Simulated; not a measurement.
Single points on fac-La(sacac)3 (C15H21LaO3S3).

```yaml
crystal:
  periodic: [false, false, false]
  atoms:
    - {symbol: La, position_ang: [0.100580, 0.096876, -0.100205]}
    - {symbol: S, position_ang: [0.015601, -0.490596, 2.785501]}
    - {symbol: C, position_ang: [1.461001, -0.111098, 3.622472]}
    - {symbol: C, position_ang: [1.460490, -0.536581, 5.075599]}
    - {symbol: C, position_ang: [2.617337, 0.535710, 3.147482]}
    - {symbol: C, position_ang: [2.881897, 1.059761, 1.858107]}
    - {symbol: C, position_ang: [4.190454, 1.773082, 1.604255]}
    - {symbol: O, position_ang: [2.078734, 0.987073, 0.863797]}
    - {symbol: H, position_ang: [2.366293, -0.196650, 5.615074]}
    - {symbol: H, position_ang: [0.560709, -0.144783, 5.591109]}
    - {symbol: H, position_ang: [1.398798, -1.642519, 5.144093]}
    - {symbol: H, position_ang: [3.421624, 0.680764, 3.885190]}
    - {symbol: H, position_ang: [4.857824, 1.781966, 2.485436]}
    - {symbol: H, position_ang: [3.982113, 2.818846, 1.295817]}
    - {symbol: H, position_ang: [4.712917, 1.291575, 0.752166]}
    - {symbol: S, position_ang: [-2.783769, 0.006139, 0.493110]}
    - {symbol: C, position_ang: [-3.624016, 1.451257, 0.119408]}
    - {symbol: C, position_ang: [-5.076322, 1.447151, 0.547668]}
    - {symbol: C, position_ang: [-3.152494, 2.609845, -0.525858]}
    - {symbol: C, position_ang: [-1.864709, 2.877672, -1.052231]}
    - {symbol: C, position_ang: [-1.613852, 4.189502, -1.760476]}
    - {symbol: O, position_ang: [-0.869034, 2.075789, -0.983985]}
    - {symbol: H, position_ang: [-5.618455, 2.352116, 0.209715]}
    - {symbol: H, position_ang: [-5.590780, 0.546582, 0.156310]}
    - {symbol: H, position_ang: [-5.142313, 1.384536, 1.653718]}
    - {symbol: H, position_ang: [-3.891784, 3.413306, -0.667256]}
    - {symbol: H, position_ang: [-2.498643, 4.851983, -1.773447]}
    - {symbol: H, position_ang: [-1.296343, 3.985936, -2.804355]}
    - {symbol: H, position_ang: [-0.768392, 4.715790, -1.271318]}
    - {symbol: S, position_ang: [-0.488120, -2.786732, -0.008962]}
    - {symbol: C, position_ang: [-0.113836, -3.626837, -1.453892]}
    - {symbol: C, position_ang: [-0.538276, -5.080379, -1.448339]}
    - {symbol: C, position_ang: [0.528676, -3.154275, -2.613561]}
    - {symbol: C, position_ang: [1.050164, -1.865011, -2.883359]}
    - {symbol: C, position_ang: [1.754918, -1.612687, -4.196741]}
    - {symbol: O, position_ang: [0.980849, -0.869171, -2.081693]}
    - {symbol: H, position_ang: [-0.195548, -5.623391, -2.350977]}
    - {symbol: H, position_ang: [-0.149251, -5.591920, -0.545067]}
    - {symbol: H, position_ang: [-1.644487, -5.148903, -1.390110]}
    - {symbol: H, position_ang: [0.671385, -3.893757, -3.416624]}
    - {symbol: H, position_ang: [1.775767, -2.499873, -4.855758]}
    - {symbol: H, position_ang: [2.795672, -1.283656, -3.995702]}
    - {symbol: H, position_ang: [1.256631, -0.774428, -4.726124]}
basis:
  gaussian: {orbitals: def2-SVP, fitting: {mean_field: def2-universal-jkfit}, initial_orbitals: start.molden}
hamiltonian: {xc: {name: LC-wPBE, parameters: {omega: 0.2/bohr}}}
scf: {omitted_lower_state_checks: [starts]}
output: {orbitals: {seedname: orbitals}}
```

The file start.molden holds the orbitals of an earlier run on this structure, at another level or in another basis.

```sh
$ dft run in.yaml --threads 2 --pin off --events-out ev --progress --plain --max-ram 32768MiB --backend cuda --devices 0, --max-vram 18GiB
```

It prints (some lines left out):

```
Functional definition: LC-wPBE
2345 factors; integrals over basis functions are off by at most 2.5e-1 eV
2345 factors; integrals over basis functions are off by at most 2.5e-7 eV
mean field evaluation 1: about -55354.7175 eV, gradient 1.6e1 eV
mean field evaluation 2: about -55355.4125 eV, gradient 5.1e-1 eV
mean field evaluation 4: about -55355.4394 eV, gradient 1.5e-3 eV
mean field -55355.43944554 eV, -2034.2748783591 hartree, gradient 2.5e-5 eV, S^2 0.000000; 0 other end points of the search recorded, 0 dependent functions left out
reference -55355.43944562 eV, -2034.2748783620 hartree; 97, 97 occupied and 346, 346 virtual orbitals, 2345 factors
Total energy: -55355.43944562 eV, -2034.2748783620 hartree
Checks for a lower state left out: starts
```

Run time 7 s (2 threads of AMD EPYC 7R13 on a shared host and a share (18 GiB) of an NVIDIA H100 80GB HBM3).

First input, but with `gaussian: {orbitals: def2-SVP, initial_orbitals: start.molden}`, `correlation: {method: mp2}` and without the key `hamiltonian` (abridged; 7 s):

```
Functional definition: HF
mean field -55180.87278651 eV, -2027.8596719651 hartree, gradient 2.4e-6 eV, S^2 0.000000
33 core orbitals not correlated: weight in the atoms' cores, before any rotation towards them, 1.000 or more for the frozen orbitals, at most 0.000 for the correlated occupied ones
second order -85.18681843 eV of doubles, -0.00000000 eV of singles
Total energy: -55266.05960494 eV, -2030.9902298007 hartree
Checks for a lower state left out: starts
```

The first input with `hamiltonian: {xc: pbe, dispersion: d4}` (abridged; 4.5 s):

```
Functional definition: PBE
mean field -55344.85501119 eV, -2033.8859075710 hartree, gradient 2.3e-5 eV, S^2 0.000000
Total energy: -55346.41077856 eV, -2033.9430809673 hartree
Checks for a lower state left out: starts
```

First input, but with `hamiltonian: {xc: pbe0, dispersion: d4}` (abridged; 5 s):

```
Functional definition: PBE0
mean field -55348.58936363 eV, -2034.0231424922 hartree, gradient 2.2e-5 eV, S^2 0.000000
Total energy: -55349.94721469 eV, -2034.0730425981 hartree
Checks for a lower state left out: starts
```

The first input with `gaussian: {orbitals: def2-TZVP, fitting: {mean_field: def2-universal-jkfit}, initial_orbitals: start.molden}`, `hamiltonian: {xc: {name: revPBE}, dispersion: d4}` (abridged; 9.5 s):

```
Functional definition: revPBE
mean field -55409.05149299 eV, -2036.2450847633 hartree, gradient 2.1e-5 eV, S^2 0.000000
Total energy: -55413.30441947 eV, -2036.4013769289 hartree
Checks for a lower state left out: starts
```

Geometry: PBE-D4/def2-SVP.

In the def2 sets La takes a core potential; there is no spin–orbit coupling. Correlated methods freeze 33 core orbitals; core or outer-core shells of La are correlated, in sets that lack core-valence functions. Single mean-field runs in def2-SVP, def2-TZVP are fitted with def2-universal-jkfit.
